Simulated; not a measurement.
The structure below was handed to an optimiser as a first guess. C2H8F2Si2 (intended: SMILES FC[SiH]([SiH3])CF), torsions set: F1-C2-Si3-Si4 = -120 deg, Si4-Si3-C5-F6 = 120 deg, C2-Si3-Si4-H10 = 120 deg.

```xyz
14

F     -0.0496     2.3884     0.7240
C     -0.4264     1.1888     1.2964
Si     0.3790    -0.2218     0.3759
Si    -1.1977    -1.5591    -0.4684
C      1.4297     0.4543    -1.0114
F      1.3528     1.8338    -1.0211
H     -0.1058     1.1685     2.3582
H     -1.5292     1.0833     1.2409
H      1.2268    -0.9886     1.3004
H     -1.0627    -1.6081    -1.9317
H     -1.0407    -2.9103     0.0896
H     -2.5225    -1.0298    -0.1129
H      2.4840     0.1440    -0.8603
H      1.0625     0.0566    -1.9797
```
Charge 0, spin multiplicity 1.

Level of theory: PBE0/def2-TZVP, restricted as run.

After 16 energy evaluations the energy has fallen by 14.9 kcal/mol and the intended bonds are there. The end point (Cs): first-order saddle, 67i cm⁻¹. The set torsions now read 177, -177, 120°. The lowest imaginary mode moves mainly H11, H12, H10. The symmetry of the start probably held the run here.
Followed downhill from there, the structure relaxes by a further 0.02 kcal/mol and now the bonds are those of the previous point (now against before: nearly the same geometry, with the SiH3 group still close to eclipsed). The end point (C1): first-order saddle, 67i cm⁻¹. The set torsions now read 177, -177, 112°. The lowest imaginary mode moves mainly H12, H11, H10.
A push along the imaginary mode changes the energy by only +0.02 kcal/mol: the bonds are those of the previous point (now against before: nearly the same geometry). The end point (C1): first-order saddle, 67i cm⁻¹. The set torsions now read 177, -177, 124°. The lowest imaginary mode moves mainly H11, H10, H12.
Pushed off the saddle, the structure relaxes by a further 0.50 kcal/mol and now the bonds are those of the previous point (now against before: another conformation, C–Si–Si–H torsions 59/61/179° against 3/5/115/116/124°). The end point (Cs): minimum. The set torsions now read 176, -176, -179°.

Final geometry:
Bond lengths (Å): F1–C2 1.388, C2–Si3 1.900, C2–H7 1.096, C2–H8 1.096, Si3–Si4 2.350, Si3–C5 1.900, Si3–H9 1.488, Si4–H10 1.488, Si4–H11 1.488, Si4–H12 1.489, C5–F6 1.388, C5–H13 1.096, C5–H14 1.096; angles (°): F1–C2–Si3 111.5, F1–C2–H7 108.1, F1–C2–H8 108.1, Si3–C2–H7 110.5, Si3–C2–H8 111.0, H7–C2–H8 107.5, C2–Si3–Si4 108.6, C2–Si3–C5 111.6, C2–Si3–H9 109.1, Si4–Si3–C5 108.6, Si4–Si3–H9 109.8, C5–Si3–H9 109.1, Si3–Si4–H10 110.2, Si3–Si4–H11 110.2, Si3–Si4–H12 110.8, H10–Si4–H11 108.8, H10–Si4–H12 108.4, H11–Si4–H12 108.4, Si3–C5–F6 111.5, Si3–C5–H13 110.5, Si3–C5–H14 111.0, F6–C5–H13 108.1, F6–C5–H14 108.1, H13–C5–H14 107.5.

Another start of this set ends 1.62 kcal/mol lower at this level (same bonds; that end against this one: another conformation, F–C–Si–Si torsions 54/179° against 176°; C1). Bonds are judged by distance (1.2 times the sum of covalent radii, 1.32 for bridging hydrogen, 1.5 where pieces are held stiffly; atoms across a flat four-ring of two O, N, S or halogen bridges, and doubly bridged s-block atoms, are not joined).
